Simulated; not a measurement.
Species: CaF, net charge 0, doublet state. SMILES: [F][Ca]
Structure (B3LYP-D3(BJ)/def2-TZVP minimum search):
```xyz
2

Ca     0.0000     0.0000    -0.6086
F      0.0000     0.0000     1.3525
```
Charge 0, spin multiplicity 2.

Quantity: vertical electron affinity (to the singlet state of charge -1; a negative value means that the extra electron is unbound and the number depends on the basis; each state is the SCF solution reached for its spin; for the singlet the Hartree-Fock reference is unstable and T1 is 0.020), in eV. Correlated levels leave the core frozen; radicals and triplets are spin-unrestricted; no spin-orbit term is included. Frozen are the shells of the preceding noble gas and the d and f shells that filled before the atom's block. The outer core of K, Ca and their heavier congeners is not correlated, a term that matters for these elements. Non-relativistic. Anions need diffuse functions: plain sets have none, and the def2-D sets add few, on some elements no p functions. CBS marks a two-point X^-3 extrapolation of the correlation energy; Hartree-Fock from the larger set. [CCSD(T)-MP2]/basis is that difference in the basis named.

```tsv
level	program	vertical electron affinity (eV)
HF/def2-SVPD	unnamed code	?
HF/def2-TZVPPD	unnamed code	0.07
CAM-B3LYP/def2-TZVPD	unnamed code	?
wB97X/def2-TZVPD	unnamed code	0.98
B2PLYP/def2-TZVPD	unnamed code	0.78
MP2/def2-SVPD	unnamed code	0.64
MP2/CBS(def2-TZVPPD,def2-QZVPPD)	unnamed code	0.68
RI-MP2/def2-QZVPPD	unnamed code	0.67
SCS-MP2/def2-SVPD	unnamed code	?
SCS-MP2/def2-TZVPPD	unnamed code	0.67
CCSD/def2-TZVPPD	unnamed code	?
CCSD(T)/def2-QZVPPD	unnamed code	0.93
RI-MP2/CBS(def2-TZVPPD,def2-QZVPPD)+[CCSD(T)-MP2]/def2-QZVPPD	unnamed code	0.95
CCSD(T)/CBS(def2-TZVPPD,def2-QZVPPD)	unnamed code	0.92
```

Problem. Complete the blanks.

Solution. 
- HF/def2-SVPD, vertical electron affinity (eV): 0.16
- CAM-B3LYP/def2-TZVPD, vertical electron affinity (eV): 0.85
- SCS-MP2/def2-SVPD, vertical electron affinity (eV): 0.72
- CCSD/def2-TZVPPD, vertical electron affinity (eV): 0.87
